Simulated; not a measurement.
`C[O][Al-]([CH3])([CH3])[PH3+]` at its PBE0-D4/def2-TZVP geometry, where that method's forces vanish. Total charge 0; spin multiplicity 1.

```xyz
18

C    -2.4552   -0.6254   -0.0954
O    -1.3341   -0.1410   -0.7596
Al    0.3467   -0.3113   -0.4223
C     0.8811   -1.6094    0.9531
C     1.5341    0.2190   -1.8866
P     0.3445    1.9113    0.9591
H    -2.2102   -1.3729    0.6732
H    -3.1456   -1.0986   -0.8044
H    -3.0064    0.1867    0.4000
H     1.9020   -1.4295    1.3058
H     0.2255   -1.6035    1.8296
H     0.8632   -2.6293    0.5526
H     1.1357    1.0665   -2.4523
H     1.6632   -0.6045   -2.5975
H     2.5347    0.4908   -1.5347
H     1.4094    2.5153    1.6648
H    -0.6221    1.9891    1.9841
H    -0.0664    3.0467    0.2304
```

Question: What forces (eV/Å) does B3LYP-D4/def2-TZVPP give on these atoms in the Gaussian-basis code of the program? (An estimate is asked.)

Answer: The calculation gave: 
```
C1  -0.326 -0.121  0.152
O2   0.209  0.091 -0.126
Al3  0.046 -0.043 -0.050
C4   0.016 -0.045  0.034
C5   0.032  0.005 -0.047
P6  -0.018  0.152  0.087
H7  -0.019  0.039 -0.038
H8   0.027  0.020  0.040
H9   0.023 -0.040 -0.020
H10 -0.044 -0.015 -0.007
H11  0.036 -0.008 -0.034
H12  0.004  0.036  0.030
H13  0.029 -0.036  0.019
H14  0.004  0.042  0.020
H15 -0.036 -0.007 -0.026
H16 -0.030 -0.020 -0.021
H17  0.031 -0.007 -0.035
H18  0.014 -0.041  0.021
```

B3LYP here is the variant with VWN-RPA as its local correlation; programs differ in this.

Wall-clock times of runs on this molecule (18 atoms): PBE0-D4/def2-TZVPP single point, 4.7 s; B3LYP-D4/def2-TZVPP single point, 8 s; PBE0-D4/def2-TZVP relaxation, 1.7 min. They ran on 4 threads of Intel Xeon Platinum 8488C. The hosts were shared, and the program was a development build.
